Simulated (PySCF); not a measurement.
C₅H₈S, SMILES C=CC1CSC1. Heavy atoms are numbered as in [CH2:1]=[CH:2][CH:3]1[CH2:4][S:5][CH2:6]1. Hydrogens are named by the atom that carries them.

The structure is a stationary point at B3LYP-D3(BJ)/def2-SVP. One conformer was computed; it need not be the lowest.

The numbers are results of M06-2X/def2-TZVP (PySCF), not measurements.

ESP charges are fitted to the potential on shells at 1.4 to 2.0 van der Waals radii. Atomic charges (e), one atom of each kind:

| atom | meta-Löwdin | Mulliken | ESP fit | IAO | Löwdin |
|---|---|---|---|---|---|
| C1 (CH2) | -0.25 | -0.30 | -0.52 | -0.31 | -0.20 |
| C2 (CH) | -0.11 | -0.13 | (withheld) | -0.14 | -0.19 |
| C3 (CH) | -0.06 | -0.12 | -0.16 | -0.10 | -0.29 |
| C4 (CH2) | -0.24 | -0.24 | (withheld) | -0.32 | -0.38 |
| S5 | -0.01 | -0.09 | -0.23 | 0.03 | 0.41 |
| H on C1 | 0.12 | 0.13 | 0.22 | 0.14 | 0.13 |
| H on C2 | 0.11 | 0.15 | (withheld) | 0.14 | 0.15 |
| H on C3 | 0.11 | 0.14 | (withheld) | 0.14 | 0.16 |
| H on C4 | 0.11 | 0.14 | 0.09 | 0.14 | 0.12 |

Complete the blanks. (The exact figures need the calculation; the answer reports its results.)


- C2 (CH), ESP fit: -0.10
- C4 (CH2), ESP fit: -0.06
- H on C2, ESP fit: 0.16
- H on C3, ESP fit: 0.14

Give the Mayer and Wiberg (Löwdin basis) orders of the bonds. (An estimate is asked for; the answer gives what the named calculation found.)


| bond | Mayer | Wiberg |
|---|---|---|
| C1–C2 | 1.91 | 2.18 |
| C2–C3 | 1.00 | 1.20 |
| C3–C4 | 0.98 | 1.16 |
| C4–S5 | 1.06 | 1.33 |
| C3–C6 | 0.98 | 1.16 |
| S5–C6 | 1.06 | 1.33 |
